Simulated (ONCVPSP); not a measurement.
**What the settings do to the ONCV potential of lawrencium**

Base potential:

ONCVPSP 4.0.1 input, shortened (lines: element, Z, core and valence counts, functional; n l f; lmax; l rc ep ncon nbas qcut; lloc lpopt rc5 dvloc0; l nproj debl; icmod fcfact rcfact), revPBE, non-relativistic:

```
  Lr 103.00   13    6  -102130      upf
    1    0    2.00
    2    0    2.00
    2    1    6.00
    3    0    2.00
    3    1    6.00
    3    2   10.00
    4    0    2.00
    4    1    6.00
    4    2   10.00
    4    3   14.00
    5    0    2.00
    5    1    6.00
    5    2   10.00
    5    3   14.00
    6    0    2.00
    6    1    6.00
    6    2    0.50
    7    0    1.50
    7    1    1.00
    3
    0    2.55    0.00    4    7    4.80
    1    2.45    0.00    5    8    4.70
    2    3.30    0.00    4    8    4.20
    3    1.10    0.00    4    9   14.00
    4    5    1.05    0.00
    0    3    2.80
    1    3    2.70
    2    2    2.60
    3    2    4.00
    3    3.50    1.05
```

Cutoffs, loose and tight: the cutoffs (Ha) at which the residual kinetic energy of the hardest occupied pseudo-wave falls to 1 and 0.1 mHa per electron. They do not see the model core or the augmentation charge, which bear on the density cutoff. Test errors are all-electron minus pseudo excitation energies from the reference, over the configurations 5f14 6s2 6p6 6d0 7s2 7p1; 5f14 6s2 6p6 6d0 7s2 7p0; 5f14 6s2 6p6 6d0 7s1 7p0; 5f14 6s2 6p6 6d1 7s1 7p0. A dash means not determined; rows that change the core or the reference have their own tests.

A true bound ghost makes a file unfit for plane-wave use even where its test errors are small: the radial tests pick states by their node count and pass the ghost by.

```json
{"change": "base", "outcome": "generated", "cutoff, loose": "84 Ha", "cutoff, tight": "94 Ha", "bound ghosts": "s, d", "GHOST(+) flags above zero": "s, p", "largest test error (meV)": "+4.7"}
{"change": "s: rc 1.82", "outcome": "generated", "cutoff, loose": "84 Ha", "cutoff, tight": "94 Ha", "bound ghosts": "s, d", "GHOST(+) flags above zero": "s, p", "largest test error (meV)": "+4.7"}
{"change": "s: rc 2.04", "outcome": "generated", "cutoff, loose": "84 Ha", "cutoff, tight": "94 Ha", "bound ghosts": "s, d", "GHOST(+) flags above zero": "s, p", "largest test error (meV)": "+4.6"}
{"change": "s: rc 2.2", "outcome": "generated", "cutoff, loose": "84 Ha", "cutoff, tight": "94 Ha", "bound ghosts": "s, d", "GHOST(+) flags above zero": "s, p", "largest test error (meV)": "+4.6"}
{"change": "s: rc 2.38", "outcome": "generated", "cutoff, loose": "84 Ha", "cutoff, tight": "94 Ha", "bound ghosts": "s, d", "GHOST(+) flags above zero": "s, p", "largest test error (meV)": "+4.6"}
{"change": "s: rc 2.58", "outcome": "generated", "cutoff, loose": "84 Ha", "cutoff, tight": "94 Ha", "bound ghosts": "s, d", "GHOST(+) flags above zero": "s, p", "largest test error (meV)": "+4.7"}
{"change": "s: rc 2.84", "outcome": "generated", "cutoff, loose": "84 Ha", "cutoff, tight": "94 Ha", "bound ghosts": "s, d", "GHOST(+) flags above zero": "p", "largest test error (meV)": "+4.9"}
{"change": "s: rc 3.1", "outcome": "generated", "cutoff, loose": "84 Ha", "cutoff, tight": "94 Ha", "bound ghosts": "s, d", "GHOST(+) flags above zero": "p", "largest test error (meV)": "+5.0"}
{"change": "s: rc 3.28", "outcome": "generated", "cutoff, loose": "84 Ha", "cutoff, tight": "94 Ha", "bound ghosts": "s, d", "GHOST(+) flags above zero": "p", "largest test error (meV)": "+5.3"}
{"change": "s: rc 3.56", "outcome": "generated", "cutoff, loose": "84 Ha", "cutoff, tight": "94 Ha", "bound ghosts": "s, d", "GHOST(+) flags above zero": "p", "largest test error (meV)": "+5.7"}
{"change": "s: rc 3.66", "outcome": "generated", "cutoff, loose": "84 Ha", "cutoff, tight": "94 Ha", "bound ghosts": "s, d", "GHOST(+) flags above zero": "p", "largest test error (meV)": "+5.7"}
```

Reading the sweep of the s radius (base included, trends over the rows without a ghost): Bound ghosts are found at 1.82, 2.04, 2.2, 2.38, 2.55, 2.58, 2.84, 3.1, 3.28, 3.56, 3.66 bohr. Every judged row has one, so this setting neither creates nor removes them.

Timing: 11 timed runs behind this needed 6 to 6.9 s of wall time each (median 6.5 s), on one thread (processor not recorded).
